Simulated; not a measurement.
The numbers below are computed, except where a source is named.
Species: Mc. Configuration: [Rn] 5f14 6d10 7s2 7p3 (a chosen configuration; the ground configuration is not known).

Code: a radial shooting solver on a logarithmic mesh with Libxc functionals. Model: scalar-relativistic Kohn-Sham, SCAN, spin-unpolarised, spherical densities, finite nucleus; meta-GGA in the generalised Kohn-Sham scheme; Fermi nuclear charge, rms radius 6.1 fm (estimated from 0.836 A^(1/3) + 0.57 fm).

Energy parts (hartree):
| part | energy |
|---|---|
| total | -50434.1677 |
| kinetic | 68449.4398 |
| electron-nucleus | -135919.3246 |
| Hartree | 17754.8743 |
| exchange-correlation | -719.1573 |

Orbitals (lengths in bohr, moments of r in powers of bohr; r(max) is where P^2 peaks):
| orbital | occ. | eigenvalue (hartree) | <r^2> | r(max) |
|---|---|---|---|---|
| 1s | 2 | -7608.870 | 0.0001275 | 0.004875 |
| 2s | 2 | -1572.309 | 0.001845 | 0.03244 |
| 2p | 6 | -1156.770 | 0.001988 | 0.03068 |
| 3s | 2 | -425.1238 | 0.01208 | 0.09451 |
| 3p | 6 | -314.5130 | 0.01490 | 0.1041 |
| 3d | 10 | -251.0159 | 0.01283 | 0.08667 |
| 4s | 2 | -123.6561 | 0.05395 | 0.2100 |
| 4p | 6 | -87.88852 | 0.06961 | 0.2373 |
| 4d | 10 | -63.66037 | 0.07534 | 0.2404 |
| 4f | 14 | -41.73188 | 0.06772 | 0.2025 |
| 5s | 2 | -33.12026 | 0.2067 | 0.4174 |
| 5p | 6 | -21.19109 | 0.2801 | 0.4821 |
| 5d | 10 | -12.24682 | 0.3562 | 0.5283 |
| 6s | 2 | -6.45452 | 0.8330 | 0.8193 |
| 5f | 14 | -4.13573 | 0.4966 | 0.5756 |
| 6p | 6 | -3.16585 | 1.302 | 0.9955 |
| 6d | 10 | -0.80846 | 2.473 | 1.248 |
| 7s | 2 | -0.68156 | 4.892 | 1.824 |
| 7p | 3 | -0.16501 | 11.95 | 2.628 |

The highest occupied level is 7p at -4.490 eV. The density falls to 0.001 e/bohr^3 at r = 4.90 bohr. Summed over all electrons, <r^2> = 94.93 bohr^2, which gives a Langevin (diamagnetic) susceptibility term of -75.2 x 10^-6 cm^3/mol. The electron density at the nucleus is 5.382e+07 e/bohr^3 (large components only).

Timing: the calculation behind this took 0.21 s on one thread (processor not recorded).
